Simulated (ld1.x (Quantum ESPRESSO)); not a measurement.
## Transferability test, TM semilocal potential for Th

thorium (Th), norm-conserving Troullier–Martins (semilocal form), made with ld1.x (Quantum ESPRESSO) 7.5 (PBE, scalar-relativistic). Core [Xe] 4f14 5d10 6s2, reference 5f0 6p6 6d2 7s2 7p0. Waves: 7s (bound): rc 2.75 bohr; 6p (bound): rc 2.95 bohr; 6d (bound): rc 3.70 bohr; 5f (bound, empty): rc 2.05 bohr. Local part: the f channel. Core correction: Bessel-smoothed model core inside 1.35 bohr.

Energies are relative to the spin-unpolarised reference configuration 5f0 6p6 6d2 7s2 7p0; without spin polarisation the order of configurations can differ from experiment. Not all tests gave a result: 1 of 7 tests not solved or not reliable. Left out of the table: 5f0 6p6 6d2 7s0 7p2 (solver errors, printed error -37.7 eV). The frozen-core shift is the all-electron ΔE with the core orbitals held at their reference shape minus the fully relaxed ΔE.

| valence configuration | charge | ΔE all-electron (eV) | error AE − PS (meV) | frozen-core shift (meV) |
| --- | --- | --- | --- | --- |
| 5f0 6p6 6d2 7s1 7p0 | +1 | 6.886 | +1.0 | +2.2 |
| 5f0 6p6 6d2 7s0 7p0 | +2 | 19.069 | -17 | +7.0 |
| 5f0 6p6 6d1 7s0 7p0 | +3 | 37.887 | +1.4 | +22 |
| 5f0 6p6 6d2 7s1.5 7p0 | +0.5 | 2.812 | -0.1 | +0.9 |
| 5f0 6p5 6d2 7s2 7p0 | +1 | 27.621 | +133 | +58 |
| 5f1 6p6 6d2 7s0 7p0 | +1 | 7.956 | -94 | +166 |

Time and hardware: the run behind this took 3.5 s (wall time) on one thread (processor not recorded).
